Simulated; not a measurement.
`NC(F)(F)N[SiH3]` + H₂ → `FC(F)N[SiH3]` + NH₃  (hydrogenolysis of a C–N bond)

Calculated with an electronic-structure code (gas phase, PBE0-D4/def2-TZVP geometries, no zero-point term in ΔE). CCSD(T)/CBS is the MP2 limit (def2-TZVPP, def2-QZVPP) plus CCSD(T) − MP2 in def2-TZVPP, frozen cores. This one scheme is used for every species. Functionals use def2-TZVPP. B3LYP here is the variant with VWN-RPA as its local correlation; programs differ in this. One conformer a species, not always the lowest.

`NC(F)(F)N[SiH3]`:

Z-matrix (Å, degrees):
```
C
F 1 1.372
F 1 1.378 2 103.2
N 1 1.408 2 107.0 3 -120.2
N 1 1.391 2 113.3 3 117.7
H 4 1.010 1 111.2 2 42.3
H 4 1.011 1 111.1 2 166.0
Si 5 1.739 1 122.2 2 87.5
H 5 1.008 1 113.8 2 -72.2
H 8 1.484 5 111.7 1 74.6
H 8 1.486 5 103.9 1 -168.1
H 8 1.483 5 113.0 1 -49.1
```

H₂:

```xyz
2

H     0.151    0.057   -0.336
H    -0.151   -0.057    0.336
```

`FC(F)N[SiH3]`:

Z-matrix (Å, degrees):
```
C
F 1 1.356
N 1 1.392 2 109.1
F 1 1.372 2 105.5 3 121.5
H 1 1.094 2 109.1 3 -124.4
Si 3 1.742 1 124.9 2 34.9
H 3 1.006 1 113.8 2 -162.6
H 6 1.484 3 112.6 1 50.0
H 6 1.482 3 111.2 1 -72.5
H 6 1.484 3 104.1 1 169.2
```

NH₃:

```xyz
4

N    -0.257   -0.110    0.039
H     0.094    0.330    0.880
H     0.418   -0.815   -0.231
H    -0.256    0.595   -0.688
```

Is it downhill or uphill in electronic energy at CCSD(T)/CBS, and by how much? (Best estimate.)

The calculation gave: Downhill: ΔE = -31.9 kJ/mol.

What do these levels give: PBE-D4, r2SCAN-D4, ωB97M-V, B2PLYP, PBE, B3LYP, CCSD/def2-TZVPP, CCSD(T)/def2-TZVPP, HF/def2-QZVPP, HF/CBS(def2), MP2/CBS(def2), CCSD/CBS(def2)? (Estimate.)

The calculation gave: PBE-D4 -26.1, r2SCAN-D4 -22.5, ωB97M-V -25.0, B2PLYP -35.7, PBE -32.2, B3LYP -40.5, CCSD/def2-TZVPP -34.5, CCSD(T)/def2-TZVPP -30.1, HF/def2-QZVPP -46.8, HF/CBS(def2) -47.0, MP2/CBS(def2) -29.5, CCSD/CBS(def2) -36.3 kJ/mol.

Largest T1 diagnostic among the species: 0.012.

In def2-TZVPP, CCSD(T) changes the Hartree–Fock value by +15.5 kJ/mol (the triples alone add +4.4 kJ/mol) and MP2 changes it by +17.8 kJ/mol. The D4 term adds +9.8 kJ/mol with B3LYP and +5.2 kJ/mol with PBE0; it sums over pairs of atoms, weighted by their polarisabilities, and B3LYP, whose exchange is more repulsive, gets the larger term.

Wall times of runs on species here (2 to 12 atoms): B97M-V/def2-TZVPP single point (2 runs), 0.15 to 1.2 s each on 2 threads; PBE-D4/def2-TZVPP single point (4 runs), 0.1 to 7.5 s each on 2 to 4 threads; PBE0-D4/def2-TZVP vibrational analysis (2 runs), 0.15 to 7.5 s each on 2 threads; CCSD(T)/def2-QZVPP single point (2 runs), 0.15 to 10 s each on 2 threads; PBE0-D4/def2-TZVP relaxation (4 runs), 0.15 to 92 s each on 2 to 4 threads; CCSD(T)/def2-TZVPP single point (4 runs), 0.1 s to 7.5 min each on 2 to 4 threads. They ran on various AMD EPYC, Arm Neoverse and Intel Xeon processors (where recorded). Some hosts were shared with other jobs. The program was a development build.
